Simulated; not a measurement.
Someone proposes this structure and relaxes it. GeHCl, start shape: linear.

```xyz
3

Ge     0.0000     0.0000     0.2454
H      0.0000     0.0000     1.8109
Cl     0.0000     0.0000    -2.0563
```
Charge 0, spin multiplicity 1.

Task: Does this structure survive relaxation with PBE-D3(BJ)/def2-TZVP, restricted as run, and what comes out?

Result: After 5 energy evaluations the energy has fallen by 42.7 kJ/mol and the intended bonds are there, in a shape that is linear. The end point (C∞v): saddle of order 2, 1094i, 1094i cm⁻¹. The lowest imaginary mode moves mainly H2. The symmetry of the start probably held the run here.
Followed downhill from there, the structure relaxes by a further 252.7 kJ/mol and now the bonds are those of the previous point, in a shape that is bent, 94° (now against before: Cl–Ge 2.20 against 2.51 Å; Ge–H 1.62 against 1.77 Å; sorted bond angles differing by up to 86°). The end point (Cs): minimum.

Final distances Ge1–H2 1.619 Å, Ge1–Cl3 2.205 Å; angles at Ge1 94°.

Bonds are judged by distance (1.2 times the sum of covalent radii, 1.32 for bridging hydrogen, 1.5 where pieces are held stiffly; atoms across a flat four-ring of two O, N, S or halogen bridges, and doubly bridged s-block atoms, are not joined).
